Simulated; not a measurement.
Gas-phase electronic energies from the program, PBE0-D4/def2-TZVP geometries. CCSD(T)/CBS is the MP2 limit (def2-TZVPP, def2-QZVPP) plus CCSD(T) − MP2 in def2-TZVPP, frozen cores. Functionals use def2-TZVPP. B3LYP here is the variant with VWN-RPA as its local correlation; programs differ in this. def2 core potentials past Kr. For Zr outer-core shells are correlated without core-valence functions, which leaves a few kJ/mol of doubt a bond. One conformer a species, not always the lowest.

Reaction (formal exchange of groups at a Zr–O bond): `[OH][Zr]([OH])([F])[F]` + `C=NCS` → `[OH][Zr]([F])([F])[SH]` + `C=NCO`

Question: Is it downhill or uphill in electronic energy at CCSD(T)/CBS, and by how much? (An estimate is asked.)

Answer: the program gave: Uphill: ΔE = +63.2 kJ/mol.

Question: What do these levels give: revPBE-D4, r2SCAN-D4, B2PLYP, PBE0, B3LYP, r2SCANh, RPA@PBE/def2-TZVPP, HF/def2-SVP, MP2/def2-SVP, HF/def2-TZVPP, MP2/def2-QZVPP, HF/CBS(def2)? (Best estimate.)

Answer: The calculation gave: revPBE-D4 57.2, r2SCAN-D4 54.8, B2PLYP 61.1, PBE0 52.9, B3LYP 58.5, r2SCANh 54.5, RPA@PBE/def2-TZVPP 54.2, HF/def2-SVP 51.7, MP2/def2-SVP 70.6, HF/def2-TZVPP 55.0, MP2/def2-QZVPP 68.2, HF/CBS(def2) 55.5 kJ/mol.

Largest T1 diagnostic among the species: 0.017.

In def2-TZVPP, CCSD(T) changes the Hartree–Fock value by +3.1 kJ/mol (the triples alone add −1.4 kJ/mol) and MP2 changes it by +10.2 kJ/mol. Leaving LDA and LC-ωPBE aside and taking each functional with its dispersion term where it has one, the values, not all of them listed here, spread over 11.0 kJ/mol, from B97M-V to CAM-B3LYP-D4.

Wall times of runs on species here (7 to 9 atoms): revPBE-D4/def2-TZVPP single point (4 runs), 1.1 to 2 s each; CAM-B3LYP-D4/def2-TZVPP single point (4 runs), 2.2 to 3 s each; B97M-V/def2-TZVPP single point (4 runs), 4.9 to 9 s each; PBE0-D4/def2-TZVP vibrational analysis (4 runs), 58 s to 1.7 min each. They ran on 2 to 4 threads of various Arm Neoverse and Intel Xeon processors. The hosts were shared with other jobs. The program was a development build.
